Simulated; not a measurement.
`BOC=N`. Charge 0, multiplicity 1.

```xyz
8

B     0.694    0.828    1.032
O    -0.226    0.877    0.029
C    -0.648   -0.220   -0.645
N     0.138   -1.139   -0.970
H     1.030   -0.222    1.487
H     1.078    1.886    1.429
H    -1.712   -0.146   -0.878
H    -0.354   -1.865   -1.484
```

Q: List the harmonic frequencies (cm⁻¹, unscaled) at PBE0-D4/def2-TZVP. (An estimate is asked.)

A: Computed: 181, 280, 368, 684, 861, 952, 1036, 1046, 1065, 1160, 1269, 1361, 1410, 1744, 2598, 2702, 3116, 3543.

Q: Is this a minimum?

A: Yes, all 18 modes are real.

Q: Give the ideal-gas thermochemistry at 298.15 K and 1 bar (rigid rotor, harmonic oscillator; point group C1, symmetry number 1).

A: Zero-point energy 151.8 kJ/mol; H(298) − E = 166.3 kJ/mol; entropy 282.1 J/(mol·K), of which translation 159.2, rotation 98.2, vibration 24.7; G(298) − E = 82.2 kJ/mol.

Q: And at 400, 500, 600, 800 and 1000 K?

A: 
| T (K) | H − E (kJ/mol) | S (J/mol/K) | G − E (kJ/mol) |
| --- | --- | --- | --- |
| 400 | 174.1 | 304.7 | 52.3 |
| 500 | 183.3 | 325.1 | 20.8 |
| 600 | 193.8 | 344.1 | -12.7 |
| 800 | 217.6 | 378.3 | -85.0 |
| 1000 | 244.4 | 408.1 | -163.7 |

Q: Rotational constants (cm⁻¹)?

A: 0.8248, 0.2143, 0.1759.

Wall-clock times of runs on this molecule (8 atoms): PBE0-D4/def2-TZVP relaxation, 19 s; PBE0-D4/def2-TZVP vibrational analysis, 77 s. They ran on 2 threads of Arm Neoverse V1. The hosts were shared with other jobs. The program was a development build.
